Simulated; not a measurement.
Reactions of `C[CH]([SiH3])[AlH][AlH2]`.

Computed with an electronic-structure code on PBE0-D4/def2-TZVP structures; ΔE is electronic, products minus reactants. CBS: MP2 limit from def2 TZ/QZ plus the TZ coupled-cluster correction, frozen cores. This one scheme is used for every species. Double bonds are as drawn, so ΔE can hold a change between cis and trans. For Se outer-core shells are correlated without core-valence functions, which leaves a few kJ/mol of doubt a bond. Scalar relativity is left out up to krypton. One conformer a species, not always the lowest.

Q: Order these by ΔE at CCSD(T)/CBS, lowest first. (Best estimate.)
A. `C[CH]([SiH3])[AlH][AlH2]` + `CCC` → `C[CH2][AlH][AlH2]` + `CC(C)[SiH3]`
B. `C[CH]([SiH3])[AlH][AlH2]` + `O[SiH2]F` → `[OH][AlH][AlH2]` + `CC([SiH3])[SiH2]F`
C. `C[CH]([SiH3])[AlH][AlH2]` + `BO[SiH2]C` → `C[SiH2][AlH][AlH2]` + `BOC(C)[SiH3]`
D. `C[CH]([SiH3])[AlH][AlH2]` + `C#CN` → `C[CH]([SiH3])[AlH][NH2]` + `C#[C][AlH2]`
E. `C[CH]([SiH3])[AlH][AlH2]` + `C/C(N)=C\[SiH3]` → `C/[C]([AlH2])=C\[SiH3]` + `C[CH]([SiH3])[AlH][NH2]`
F. `C[CH]([SiH3])[AlH][AlH2]` + `N[SiH](O)Cl` → `N[SiH](Cl)O[SiH3]` + `C[CH2][AlH][AlH2]`
G. `C[CH]([SiH3])[AlH][AlH2]` + `OC[SeH]` → `[AlH2][AlH][SeH]` + `CC([SiH3])CO`
H. `C[CH]([SiH3])[AlH][AlH2]` + `C=NCO` → `C=NCO[SiH3]` + `C[CH2][AlH][AlH2]`

A: D (-54.1 kcal/mol), G (-33.9 kcal/mol), E (-30.6 kcal/mol), F (-22.6 kcal/mol), H (-19.4 kcal/mol), B (-8.6 kcal/mol), A (+5.0 kcal/mol), C (+42.5 kcal/mol).

Largest T1 diagnostic: 0.013, for `BOC(C)[SiH3]`.

Wall times of runs on species here (6 to 15 atoms): PBE0-D4/def2-TZVP relaxation (22 runs), 4.1 s to 2.4 min each on 2 to 4 threads, plus one NVIDIA H100 GPU for one of the runs; PBE0-D4/def2-TZVP vibrational analysis (15 runs), 15 s to 4.8 min each on 2 to 4 threads, plus one NVIDIA H100 GPU for one of the runs. They ran on various AMD EPYC, Arm Neoverse and Intel Xeon processors (where recorded). Some hosts and some GPUs were shared, so the times are rough. The program was a development build.
